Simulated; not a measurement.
## Worked example: C3H8AlCl + C3H9BS → C3H9AlS + C3H8BCl

Species: C3H8AlCl `C[CH](C)[AlH][Cl]`, singlet; C3H9BS `CC(C)BS`, singlet; C3H9AlS `C[CH](C)[AlH][SH]`, singlet; C3H8BCl `CC(C)BCl`, singlet. The partners trade Cl for SH: Al–Cl and B–SH bonds give way to Al–SH and B–Cl.

Shapes, held fixed at every level: PBE0-D4/def2-TZVP. Flexible molecules stand in one conformer, not always the lowest. Programs: an electronic-structure code. Electronic energies: no zero-point or thermal term.

At CCSD(T)/CBS estimate; 1 Eh = 2625.50 kJ/mol:

| species | energy (Eh) |
| --- | --- |
| C3H8AlCl | -820.836015 |
| C3H9BS | -542.178474 |
| C3H9AlS | -759.408972 |
| C3H8BCl | -603.588675 |

Problem. Work out ΔE of the reaction at this level.

Solution. 
1. Products less reactants: (-759.408972) + (-603.588675) − [(-820.836015) + (-542.178474)] = 0.016842 Eh = +44.2 kJ/mol.

Other levels give +42.9 (PBE-D4/def2-TZVPP) to +47.2 kJ/mol (HF/def2-SVP). No measured value is set beside it here. The CBS estimate extrapolates MP2 from def2-TZVPP and def2-QZVPP and adds CCSD(T) − MP2 in the triple-zeta set, cores frozen.

Cost: 27 of the runs behind this (inputs of 13 to 14 atoms) took 2.8 s to 15 min of wall time each (median 9 s), on 4 threads of Arm Neoverse V1 (where recorded). Some hosts were shared, and the program was a development build.
